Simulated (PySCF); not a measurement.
C4, SMILES [C-]12[C+]([C]2)[C]1 (connectivity only; charge and spin as stated), neutral, multiplicity 1. Atoms are numbered in the order given.

```xyz
4

C      0.0000     0.7466     0.0000
C      0.0000    -0.7466     0.0000
C      0.0000     0.0000    -1.2332
C      0.0000     0.0000     1.2332
```

Coordinates come from a B3LYP-D3(BJ)/def2-TZVP optimisation.

Computed with PBE/def2-TZVPD (PySCF).

Mulliken values depend strongly on the basis, most of all with diffuse functions as here. ESP charges are fitted to the potential on shells at 1.4 to 2.0 van der Waals radii. Atomic charges (e):

```json
[
 {"atom": "C1", "meta-Löwdin": "0.06", "ESP fit": "0.33", "Mulliken": "0.14", "IAO": "0.06"},
 {"atom": "C2", "meta-Löwdin": "0.06", "ESP fit": "0.33", "Mulliken": "0.14", "IAO": "0.06"},
 {"atom": "C3", "meta-Löwdin": "-0.06", "ESP fit": "-0.33", "Mulliken": "-0.14", "IAO": "-0.06"},
 {"atom": "C4", "meta-Löwdin": "-0.06", "ESP fit": "-0.33", "Mulliken": "-0.14", "IAO": "-0.06"}
]
```
